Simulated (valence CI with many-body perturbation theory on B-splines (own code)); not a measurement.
The numbers below are computed, except where a source is named.
A CI+MBPT run for Th⁸⁴⁺

Level of theory: valence CI with perturbative core correlation (CI+MBPT): four valence electrons over a frozen Dirac-Fock core [He], a basis of 6 s, 6 p, 5 d, 3 f, 1 g functions for each j, with the one-electron correlation potential Σ1 (screened to all orders), the two-electron term Σ2, the three-electron term Σ3, Breit, model QED; selected single and double excitations, second order for the rest, scaled by the run's own slope (own B-spline code, finite nucleus).

Command, and the settings that its task file holds:

```sh
python run_cv.py task.json out
```

```
atom Th  Z=90  mass_number=232  rms_radius_fm=5.7848
core [He]
valence 2s2 2p2
avg = 1
basis = S
breit = 1
cap = 10000
capref = 1200
cscale = 1
de = 0.0
dress = 0
eps = 2e-08
extrap = 1
h = 0.27
hh = 1
l2 = 3
lcore = 6
maxit = 60
n2 = 5
natural = 1
nlev = 21
nno = [3, 3, 3, 2, 1]
nroot = 26
nsp = [3, 3, 2, 1, 0]
pt2 = 1
qed = 1
rpa = 1
s1 = 1
s2 = 1
s3 = 1
screen = 1
tol = 0.03
whole = 1
```

It took 4.4 s on 1 thread of Arm Neoverse V2, on a shared host.

Log. The first blocks belong to the next ion, which gives the ionisation energy. Fields: 2J, parity (1 odd), roots, reference size, generating configurations, candidates as configurations/state functions, variational space P, stored matrix elements, Davidson steps; e2 is the range of second-order energies in hartree. The first line gives the box (bohr), its intervals, the orbitals and the steps of their self-consistent field. Window is the range of levels sought, series limit the energy at which the first omitted orbital would enter, core excitation an estimate of the first excitation out of the core, left out the lowest levels not solved, and shifts from estimates the range by which levels moved from their first estimate, all in cm⁻¹.

```
rmax 0.7 intervals 51 orbitals 36 references ['2s2 2p2', '2s 2p3', '2p4'] scf 2 t 0.3
2J=1 par=1 roots 2 ref 40 generators 2 cand 653/925 P 544/810 nnz 0 it 0
2J=1 par=1 roots 2 ref 40 generators 2 cand 141/155 P 567/842 nnz 0 it 0
   second order: generators 2 cand 118/123 e2 -0.00000 -0.00000
reference levels 448, estimated 160, window 135202590 1/cm; series limit 202681486, core excitation 736538041
2J=0 par=0 roots 7 ref 28 generators 7 cand 935/1310 P 2401/3525 nnz 9e+05 it 2
2J=0 par=0 roots 7 ref 28 generators 10 cand 853/1371 P 2493/3663 nnz 9.6e+05 it 2
   second order: generators 14 cand 1816/2901 e2 -0.00001 -0.00000
2J=2 par=0 roots 5 ref 58 generators 5 cand 2209/6287 P 1267/3580 nnz 1.2e+06 it 2
2J=2 par=0 roots 5 ref 58 generators 8 cand 2592/8600 P 2289/7001 nnz 4.2e+06 it 3
   second order: generators 11 cand 2188/8089 e2 -0.00001 -0.00000
2J=4 par=0 roots 5 ref 64 generators 5 cand 1630/6174 P 1170/3582 nnz 1.4e+06 it 2
2J=4 par=0 roots 5 ref 64 generators 7 cand 2093/10010 P 2055/7037 nnz 5e+06 it 3
   second order: generators 9 cand 2310/10714 e2 -0.00002 -0.00000
2J=4 par=1 roots 5 ref 67 generators 4 cand 1627/6076 P 1117/3590 nnz 1.4e+06 it 2
2J=4 par=1 roots 5 ref 67 generators 5 cand 1623/7228 P 1925/6800 nnz 4.9e+06 it 3
   second order: generators 7 cand 1950/8702 e2 -0.00001 -0.00000
2J=2 par=1 roots 7 ref 62 generators 7 cand 2586/7796 P 1336/3585 nnz 1.3e+06 it 2
2J=2 par=1 roots 7 ref 62 generators 10 cand 2969/10115 P 2460/7317 nnz 4.5e+06 it 2
   second order: generators 13 cand 2065/7809 e2 -0.00002 -0.00000
2J=6 par=1 roots 2 ref 47 generators 2 cand 1431/6443 P 1106/3562 nnz 1.3e+06 it 2
2J=6 par=1 roots 2 ref 47 generators 3 cand 1450/8179 P 1786/6572 nnz 4.6e+06 it 2
   second order: generators 3 cand 770/5169 e2 -0.00001 -0.00000
2J=0 par=1 roots 4 ref 24 generators 4 cand 972/1324 P 2236/3376 nnz 8.5e+05 it 2
2J=0 par=1 roots 4 ref 24 generators 7 cand 972/1455 P 2351/3547 nnz 9.3e+05 it 2
   second order: generators 10 cand 1615/2550 e2 -0.00001 -0.00000
left out: unestimated 196613510, estimated 147773677, shifts from estimates 0 to 126
operators 0.1
```

The Davidson iterations converged. The settings are bad on purpose, so the numbers may not be properties of the ion.

The last digits are not significant, and no measured levels were compared; by estimate large intervals hold to a few tenths of a per cent, small ones and those within an open d or f shell to about a per cent.

| Item | Value |
| --- | --- |
| Valence energy | -4453.557 hartree |
| Ionisation energy | 29414 eV (NIST: 29410 ± 200 eV (theoretical)) |
| Reference configurations for the orbitals | 2s2 2p2, 2s 2p3, 2p4 |
| Radial orbitals | 36 |
| Box radius | 0.6867 bohr |
| Largest variational space | 7317 |
| Lowest levels | (2s^2 2p1/2^2) J=0 0.00, (2s^2 2p1/2 2p3/2) J=1 28872, (2s^2 2p1/2 2p3/2) J=2 29009, (2s 2p1/2^2 2p3/2) J=2 32292, (2s 2p1/2^2 2p3/2) J=1 33225, (2s^2 2p3/2^2) J=2 58244, (2s^2 2p3/2^2) J=0 58926, (2s 2p1/2 2p3/2^2) J=2 [a] 60893, (2s 2p1/2 2p3/2^2) J=3 61269, (2s 2p1/2 2p3/2^2) J=0 62022, (2s 2p1/2 2p3/2^2) J=1 [a] 62258, (2s 2p1/2 2p3/2^2) J=2 [b] 62302, (2s 2p1/2 2p3/2^2) J=1 [b] 62356, (2p1/2^2 2p3/2^2) J=2 65917 × 10³ cm⁻¹ |

Levels are named by their leading jj configuration (3d3/2^4 stands for four electrons in 3d with j = 3/2), which in mixed levels can hold well under half, so a name can repeat and another be missing. Letters in brackets count levels of one name in rising energy.
